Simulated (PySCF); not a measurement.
## Ionisation energy of U⁵³⁺ by level of theory

U⁵³⁺ [Kr] 4d3 (4F) → U⁵⁴⁺ [Kr] 4d2 (3F), as a difference of total energies. All numbers are calculated (PySCF 2.14, the spin-free X2C one-electron Hamiltonian (Gaussian nucleus), in an uncontracted even-tempered set (18 s from 7.2 bohr⁻², ratio 2.5; 14 p from 9.3 bohr⁻², ratio 2.5; 8 d from 9.3 bohr⁻², ratio 2.5; 4 f from 40 bohr⁻², ratio 2.7; 3 g from 60 bohr⁻², ratio 2.7)). The calculations carry no spin-orbit coupling.

| method | ionisation energy (eV) |
| --- | --- |
| UHF | 3119.7 |
| r2SCANh | 3121.8 |
| BHandHLYP | 3121.2 |

Spin-orbit coupling is strong in these open shells (close to jj coupling). The scalar numbers leave it out and a first-order estimate fails, so it can dominate the gap to the real levels.

Breit and QED terms and the two-electron picture change are absent.

For comparison: 3147 ± 5 eV (theoretical estimate listed by NIST; NIST Atomic Spectra Database, ionization energies).
